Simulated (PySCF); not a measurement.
H₃BeClOSi, singlet, geometry from GFN2-xTB (such geometries of metal compounds can be far from the true shape); PBE/def2-SVP, SS(V)PE(acetonitrile) (PySCF).

Here is a job for PySCF.
```python
from pyscf import gto, scf, dft, solvent

mol = gto.Mole()
mol.atom = '''
    Be    0.30847472    0.20797526    0.63534755
    Cl    1.29004565    0.61000828    2.04723041
    O    -0.38228865   -0.16292332   -0.51863297
    Si   -1.14950375   -0.56510524   -1.89277619
    H    -2.55050959   -0.76287827   -1.52588541
    H    -0.51198674   -1.79002550   -2.37296359
    H    -0.95081698    0.56572173   -2.79752796
'''
mol.basis = 'def2-svp'
mol.verbose = 4
mol.build()

mf = dft.RKS(mol)
mf.xc = 'pbe'
mf = mf.PCM()
mf.with_solvent.method = 'SS(V)PE'
mf.with_solvent.eps = 35.688
mf.kernel()
mf.analyze()
```

The log (banner, timings and long lists left out):

```
PySCF version 2.14.0

[INPUT] verbose = 4
[INPUT] num. atoms = 7
[INPUT] num. electrons = 46
[INPUT] charge = 0
[INPUT] spin (= nelec alpha-beta = 2S) = 0
[INPUT] symmetry False subgroup None
[INPUT] Mole.unit = angstrom
[INPUT] Symbol           X                Y                Z      unit          X                Y                Z       unit  Magmom
[...]
nuclear repulsion = 155.69799086276
number of shells = 36
number of NR pGTOs = 136
number of NR cGTOs = 74
basis = def2-svp
ecp = {}

******** <class 'pyscf.solvent._attach_solvent.PCMRKS'> ********
method = PCMRKS
initial guess = minao
damping factor = 0
level_shift factor = 0
DIIS = <class 'pyscf.scf.diis.CDIIS'>
diis_start_cycle = 1
diis_space = 8
diis_damp = 0
SCF conv_tol = 1e-09
SCF conv_tol_grad = None
SCF max_cycles = 50
direct_scf = True
direct_scf_tol = 1e-13
XC library pyscf.dft.libxc version 7.1.2
    S. Lehtola, C. Steigemann, M. J. T. Oliveira, and M. A. L. Marques,  SoftwareX 7, 1–5 (2018)
XC functionals = pbe
    J. P. Perdew, K. Burke, and M. Ernzerhof,  Phys. Rev. Lett. 77, 3865 (1996)
    J. P. Perdew, K. Burke, and M. Ernzerhof,  Phys. Rev. Lett. 78, 1396 (1997)
    J. P. Perdew, K. Burke, and M. Ernzerhof,  Phys. Rev. Lett. 77, 3865 (1996)
    J. P. Perdew, K. Burke, and M. Ernzerhof,  Phys. Rev. Lett. 78, 1396 (1997)
radial grids:
    Treutler-Ahlrichs [JCP 102, 346 (1995); DOI:10.1063/1.469408] (M4) radial grids

becke partition: Becke, JCP 88, 2547 (1988); DOI:10.1063/1.454033
pruning grids: <function nwchem_prune>
grids dens level: 3
symmetrized grids: False
atomic radii adjust function: <function treutler_atomic_radii_adjust>
small_rho_cutoff = 0
******** <class 'pyscf.solvent.pcm.PCM'> (In testing) ********

WARN: PCM is an experimental feature. It is still in testing.
Features and APIs may be changed in the future.

lebedev_order = 29 (302 grids per sphere)
eps = 35.688
frozen = False
Set gradient conv threshold to 3.16228e-05
Initial guess from minao.
tot grids = 95288
PCM E_diel = -0.000868867389025628
Solvent Energy = -0.000868867389025628
init E= -841.014984388413
[...]
PCM E_diel = -0.00645616727388734
Solvent Energy = -0.00645616727388734
cycle= 1 E= -840.694209534899  delta_E= 0.321  |g|= 0.918  |ddm|= 2.86
[...]
PCM E_diel = -0.0221752194564064
Solvent Energy = -0.0221752194564064
cycle= 2 E= -839.661103551249  delta_E= 1.03  |g|= 2.31  |ddm|= 2.34
[...]
PCM E_diel = -0.00416412747816628
Solvent Energy = -0.00416412747816628
cycle= 3 E= -840.848286693065  delta_E= -1.19  |g|= 0.194  |ddm|=  1.9
[...]
PCM E_diel = -0.00583927947505314
Solvent Energy = -0.00583927947505314
cycle= 4 E= -840.856748764968  delta_E= -0.00846  |g|= 0.0887  |ddm|= 0.319
[...]
PCM E_diel = -0.00472933968118578
Solvent Energy = -0.00472933968118578
cycle= 5 E= -840.858785633408  delta_E= -0.00204  |g|= 0.0133  |ddm|= 0.116
[...]
PCM E_diel = -0.00496749301701889
Solvent Energy = -0.00496749301701889
cycle= 6 E= -840.858834123267  delta_E= -4.85e-05  |g|= 0.00311  |ddm|= 0.018
[...]
PCM E_diel = -0.00491868059058319
Solvent Energy = -0.00491868059058319
cycle= 7 E= -840.858836986885  delta_E= -2.86e-06  |g|= 0.00041  |ddm|= 0.00422
[...]
PCM E_diel = -0.00491947122070587
Solvent Energy = -0.00491947122070587
cycle= 8 E= -840.858837046692  delta_E= -5.98e-08  |g|= 7.62e-05  |ddm|= 0.000683
[...]
PCM E_diel = -0.00492026709792371
Solvent Energy = -0.00492026709792371
cycle= 9 E= -840.85883704844  delta_E= -1.75e-09  |g|= 1.52e-05  |ddm|= 0.000114
[...]
PCM E_diel = -0.00492023041834996
Solvent Energy = -0.00492023041834996
cycle= 10 E= -840.858837048497  delta_E= -5.66e-11  |g|= 2.46e-06  |ddm|= 1.86e-05
[...]
PCM E_diel = -0.0049202235113548
Solvent Energy = -0.0049202235113548
Extra cycle  E= -840.858837048497  delta_E= -3.41e-13  |g|= 3.31e-06  |ddm|= 5.52e-06
converged SCF energy = -840.858837048497
**** SCF Summaries ****
Total Energy =                        -840.858837048496866
Nuclear Repulsion Energy =             155.697990862760122
One-electron Energy =                -1471.367186562837333
Two-electron Energy =                  474.815278875091678
Two-electron Coulomb Energy =          536.222021297652645
DFT Exchange-Correlation Energy =      -61.406742422560967
HOMO-LUMO gap [eV] =                     6.521439001027121
**** MO energy ****
[...]
 ** Mulliken pop on meta-lowdin orthogonal AOs  **
 ** Mulliken pop  **
 ** Mulliken atomic charges  **
charge of    0Be =      1.30651
charge of    1Cl =     -0.62930
charge of    2O =     -1.07045
charge of    3Si =      0.72500
charge of    4H =     -0.11051
charge of    5H =     -0.11052
charge of    6H =     -0.11073
Dipole moment(X, Y, Z, Debye): -0.98363, -0.29692, -1.28160
```
